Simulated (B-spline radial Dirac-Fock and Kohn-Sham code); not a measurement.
Ac⁷⁺: non-radiative channels of the L3 vacancy

System: the Ac⁷⁺ ion, configuration [Xe] 4f14 5d10 6s2 6p2.

The computed values come from a radial B-spline solver: independent-particle rates on relativistic LDA orbitals of the hole state (multipoles up to L = 3, Coulomb Auger matrix elements, transition energies from Dirac-Fock). Kinetic energies are configuration averages from the vacuum level; the two-hole energies are estimated from single-hole states.

| transition | kinetic energy (eV) | width (meV) | share (%) |
| --- | --- | --- | --- |
| L3-M1M3 | 6770.7 | 133 | 3.0 |
| L3-M2M3 | 7105.1 | 230 | 5.2 |
| L3-M1M5 | 7457.0 | 31.6 | 0.7 |
| L3-M2M5 | 7797.3 | 94.0 | 2.1 |
| L3-M3M3 | 7848.4 | 263 | 6.0 |
| L3-M3M4 | 8392.9 | 298 | 6.7 |
| L3-M3M5 | 8549.9 | 388 | 8.8 |
| L3-M4M4 | 8933.6 | 42.5 | 1.0 |
| L3-M4M5 | 9083.9 | 819 | 18.5 |
| L3-M5M5 | 9237.9 | 515 | 11.7 |
| L3-M2N3 | 10137.9 | 38.6 | 0.9 |
| L3-M3N1 | 10529.3 | 35.0 | 0.8 |
| L3-M3N2 | 10683.4 | 54.4 | 1.2 |
| L3-M3N3 | 10879.9 | 108 | 2.4 |
| L3-M3N4 | 11127.0 | 65.8 | 1.5 |
| L3-M3N5 | 11163.8 | 83.8 | 1.9 |
| L3-M4N3 | 11428.7 | 45.9 | 1.0 |
| L3-M5N3 | 11579.7 | 68.0 | 1.5 |
| L3-M4N5 | 11713.2 | 128 | 2.9 |
| L3-M5N4 | 11827.3 | 156 | 3.5 |
| L3-M5N5 | 11865.0 | 185 | 4.2 |
| L3-M5N6 | 12192.5 | 42.8 | 1.0 |
| L3-M5N7 | 12203.2 | 37.1 | 0.8 |
| L3-M5O5 | 12458.7 | 33.3 | 0.8 |

The listed channels hold 88 % of the non-radiative rate. Summed by principal shells, of 4.42 eV in all: LMM 64.5 %, LMN 26.9 %, LMO 4.7 %, LNN 2.6 %, LNO 0.9 %.
